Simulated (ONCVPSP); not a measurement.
# Pseudopotentials across the periodic table

Generated with ld1.x 7.5 (TM, RRKJ, ultrasoft, PAW), atompaw 4.2 or ONCVPSP 4.0.1. The cutoff is in Ry: for ld1.x and atompaw files where the sum of valence levels is converged to 10 mRy in a Bessel basis, for ONCV files where the hardest occupied wave has 1 mHa per electron of residual kinetic energy. The error is the largest all-electron minus pseudo excitation energy over each file’s own four to seven test configurations (ionisations up to +4, promotions, holes and added fractions of an electron), all of which were solved. The labels leave out finer settings (local radius, basis sizes, second energies), which also bear on the numbers. Spin-polarised tests are not counted. The rows are a selection from randomly drawn settings: files with unsolved tests, undetermined cutoffs or missed reference levels are left out.

A true bound ghost makes a file unfit for plane-wave use even where its test errors are small: the radial tests pick states by their node count and pass the ghost by.

```csv
element,potential,cutoff (Ry),largest error (meV),bound ghosts
Mg,"ONCV, LDA (Perdew-Zunger), scalar-relativistic, rc 1.30/0.70 (sp), local smoothed, core correction yes, reference 2s2 2p6 3s2, qcut 7.8/16.3, projectors 2/3",236,-159,none
Rb,"ONCV, Wu-Cohen, fully relativistic, rc 2.44/2.04/2.04 (spd), local d, core correction yes, reference 4s2 4p6 5s0.5, qcut 6.3/7.5/5.1, projectors 2/2/0",28,+3.0,none
Mo,"ONCV, BLYP, fully relativistic, rc 1.50/2.05/1.90 (spd), local smoothed, core correction yes, reference 4s2 4p6 4d5 5p1, qcut 8.4/8.2/8.1, projectors 2/2/2",50,-2.6,none
Ce,"ONCV, BLYP, scalar-relativistic, rc 2.75/2.95/3.00/1.70 (spdf), local smoothed, core correction yes, reference 4f1 5s2 5p6 5d1.5 6s1.5, qcut 4.3/4.6/5.4/8, projectors 2/2/2/1",128,-1.9,none
Pa,"ONCV, PBE, scalar-relativistic, rc 2.20/3.10/1.40/1.20 (spdf), local smoothed, core correction yes, reference 5d10 5f2 6s2 6p6 6d1 7s1.75 7p0.25, qcut 4.8/5.7/10.2/9.4, projectors 2/2/2/1",136,-8.4,"s, p"
Bk,"ONCV, LDA (Perdew-Wang 92), scalar-relativistic, rc 2.30/2.45/4.00/1.30 (spdf), local smoothed, core correction yes, reference 5f8.5 6s2 6p6 6d0.5 7s2, qcut 5.5/5.8/3.2/11.7, projectors 2/2/2/2",116,-44,"s, p"
```

(1) Fill in the row for Tl: ONCV, PBE, scalar-relativistic, rc 2.25/3.10/1.40/2.45 (spdf), local d, core correction no, reference 5d10 6s1.75 6p1.25, qcut 2.6/2.2/8/4.3, projectors 1/1/0/2.

(2) Fill in the row for Nb: ONCV, revPBE, fully relativistic, rc 1.60/1.55/2.20 (spd), local smoothed, core correction yes, reference 4s2 4p6 4d4 5s0.5, qcut 6.9/7.1/8.2, projectors 3/2/2.

Answers

(1) cutoff 47 Ry, largest error +13 meV, bound ghosts: s, p, f.

(2) cutoff 37 Ry, largest error -1.8 meV, bound ghosts: none.

Cost: 8 timed runs behind this needed 2.5 to 14 s of wall time each (median 5.5 s), on one thread (processor not recorded).
